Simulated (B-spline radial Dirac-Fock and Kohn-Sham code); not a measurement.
These are calculated numbers from a radial B-spline solver; the model is multi-electron Dirac-Fock with separately optimised hole states, Breit and Lamb-shift corrections added in first order. Electron correlation is not included.

**Question.** An atom or ion in its tabulated ground configuration has these computed binding energies (the last is its least bound level). Which is it?

```
level  binding energy (eV)
    K               2298.6
   L1                318.3
 L2,3                265.2
```

**Answer.** P⁶⁺: Z = 15 with 9 electrons, [He] 2s2 2p5. The hydrogen-like estimate √(E/Ry) = 13.0 for the K level lies 2.0 below Z; the outermost level, at 265.2 eV, fixes the charge.

**Question.** An atom or ion in its tabulated ground configuration has these computed binding energies (the last is its least bound level). Which is it?

```tsv
level	binding energy (eV)
K	44180.0
L1	7743.2
L2	7334.5
M1	2169.6
M3	1890.1
N1	848.6
N4,5	635.0
```

**Answer.** Nd²¹⁺: Z = 60 with 39 electrons, [Kr] 4d3. The hydrogen-like estimate √(E/Ry) = 57.0 for the K level lies 3.0 below Z (screening lowers it, relativity raises it); the outermost level, at 635.0 eV, fixes the charge.

**Question.** Identify the element and charge state from the binding energies below (tabulated ground configuration; the least bound level is included).

```csv
level,binding energy (eV)
2s,22666.9
2p1/2,21882.2
3p1/2,6982.9
3p3/2,6181.9
4s,3232.8
4p1/2,3073.0
4d,2547.6
```

**Answer.** Th⁴⁶⁺: Z = 90 with 44 electrons, [Kr] 4d8.

**Question.** An atom or ion in its tabulated ground configuration has these computed binding energies (the last is its least bound level). Which is it?

```csv
level,binding energy (eV)
K,104003.1
L2,18577.1
L3,15537.6
N1,1307.3
O2,289.0
O4,161.3
"P2,3",90.91
```

**Answer.** Ra⁷⁺: Z = 88 with 81 electrons, [Xe] 4f14 5d10 6s2 6p1. The hydrogen-like estimate √(E/Ry) = 87.4 for the K level lies 0.6 below Z (screening lowers it, relativity raises it); the outermost level, at 90.91 eV, fixes the charge.
